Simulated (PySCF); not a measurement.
Work out the structure from these simulated measurements.

Formula: C2H10SSi2.

| Property | Result |
| --- | --- |
| Polarisability | 100.3 au [CAM-B3LYP/def2-SVPD] |
| 1H NMR | chemical shifts (computed TMS as zero) by class: 4.81 (2 H), 3.90 (3 H), 0.74 (2 H), 0.55 (2 H), 0.13 (1 H) ppm [GIAO PBE0/pcSseg-1] |
| Dipole | 1.63 D [CAM-B3LYP/def2-SVPD] |
| Rotational structure | rotational constants A, B, C: 5.288, 0.861, 0.777 GHz [GFN2-xTB] |
| 13C NMR | chemical shifts (computed TMS as zero) by class: 13.8 (1 C), 3.7 (1 C) ppm [GIAO PBE0/pcSseg-1] |
| Triplet | lowest triplet excitation (Tamm–Dancoff): 5.65 eV [TDA CAM-B3LYP/def2-SVPD] |

The electronic properties come from PySCF, for the isolated species, density fitting. Levels stand in brackets. One conformer (not necessarily the lowest) at the GFN2-xTB geometry, without solvent, vibrations or thermal averaging. NMR classes are plain means over equivalent atoms (diastereotopic ones count apart unless rotation or inversion swaps them), as if these changed places fast.

Problem. Propose a structure and show how it fits.

Solution. Numbering: `[SiH3:1][CH2:2][CH2:3][SiH2:4][SH:5]`. Its formula, C2H10SSi2, gives 0 degrees of unsaturation, so no ring and no π bond. 2 carbons fall into 2 classes; from least to most shielded: sp3 carbon bound to silicon [C3] (13.8 ppm), sp3 carbon bound to silicon [C2] (3.7 ppm). Hydrogen classes from least to most shielded: 2 H on an SiH2 silicon, Si4 (4.81 ppm), 3 H on an SiH3 silicon, Si1 (3.90 ppm), 2 H on an sp3 carbon bound to silicon, C3 (0.74 ppm), 2 H on an sp3 carbon bound to silicon, C2 (0.55 ppm), 1 H on a sulfur bonded to Si and H, S5 (0.13 ppm). The optimised geometry has point group C1 and is an asymmetric top. Structure: `[SiH3]CC[SiH2]S`. Computed isomers that give other values at the same levels: `C[SiH2]SC[SiH3]` (13C chemical shifts (computed TMS as zero) by class: 9.3 (1 C), -6.4 (1 C) ppm); `[SiH3]C([SiH3])CS` (13C chemical shifts (computed TMS as zero) by class: 34.0 (1 C), 11.3 (1 C) ppm); `CC[SiH2]S[SiH3]` (13C chemical shifts (computed TMS as zero) by class: 10.2 (1 C), 10.1 (1 C) ppm). The assignments are read from this structure; whether some other isomer fits the data as well wasn't checked.

Shape of the structure used: `[SiH3:1][CH2:2][CH2:3][SiH2:4][SH:5]`: Si1–C2–C3–Si4 -178°, C2–C3–Si4–S5 -62°, H–S5–Si4–C3 50°.

Wall time of the runs with 15 atoms in the input: PBE0/pcSseg-1 NMR shielding (4 runs), 37 to 58 s each; TDDFT CAM-B3LYP/def2-SVPD, 66 s. They ran on one thread of Arm Neoverse N1 or Intel Xeon at 2.5 GHz. This isn't a like-for-like benchmark. The hosts were shared, so the times are rough.
